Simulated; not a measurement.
Consider the cleavage of the Si–Si bond: `OC(O)[SiH2][SiH3]` + `OC(F)(F)F` → `FC(F)(F)O[SiH3]` + `OC(O)[SiH3]`.

Gas-phase electronic energies from the program, PBE0-D4/def2-TZVP geometries. CCSD(T)/CBS adds triple-zeta CCSD(T) − MP2 to the extrapolated MP2 energy (def2 sets, frozen cores). DFT in def2-TZVPP. B3LYP here is the variant with VWN-RPA as its local correlation; programs differ in this. One conformer a species, not always the lowest.

Is it downhill or uphill in electronic energy at CCSD(T)/CBS, and by how much? (An estimate is asked.)

Computed: Downhill: ΔE = -0.85 eV.

What do these levels give: ωB97X-V, ωB97M-V, B2PLYP, PBE, PBE0, B3LYP, HF/def2-TZVPP, MP2/def2-TZVPP, CCSD(T)/def2-TZVPP, MP2/def2-QZVPP, MP2/CBS(def2), CCSD/CBS(def2)? (Estimate.)

The program gave: ωB97X-V -0.83, ωB97M-V -0.88, B2PLYP -0.90, PBE -0.60, PBE0 -0.66, B3LYP -0.87, HF/def2-TZVPP -1.10, MP2/def2-TZVPP -0.91, CCSD(T)/def2-TZVPP -0.84, MP2/def2-QZVPP -0.93, MP2/CBS(def2) -0.92, CCSD/CBS(def2) -0.88 eV.

Largest T1 diagnostic among the species: 0.013.

From PBE to PBE0 (25 % exact exchange), in def2-TZVPP and without D4, ΔE moves by −0.06 eV. In def2-TZVPP, CCSD(T) changes the Hartree–Fock value by +0.26 eV (the triples alone add +0.03 eV) and MP2 changes it by +0.18 eV.

Wall-clock times of runs on species here (6 to 13 atoms): PBE0-D4/def2-TZVPP single point (4 runs), 1.6 to 4.5 s each; wB97X-V/def2-TZVPP single point (4 runs), 4.1 to 11 s each; PBE0-D4/def2-TZVP relaxation (4 runs), 16 to 71 s each; CCSD(T)/def2-TZVPP single point (4 runs), 26 s to 5.5 min each. They ran on 2 to 4 threads of Arm Neoverse V1 (where recorded). Some hosts were shared, and the program was a development build.
